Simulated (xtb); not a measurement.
xtb input:

```bash
xtb mol.xyz --gfn 2 --ohess tight --chrg 1 --uhf 1
```
mol.xyz:
```
2

Cs    -0.91962221    -0.82906040    -0.86725146
Cl     0.87192658     0.78778871     0.85178478
```

**Question.** What final total energy does it print?

**Answer.** -4.31032 Eh (GFN2-xTB).
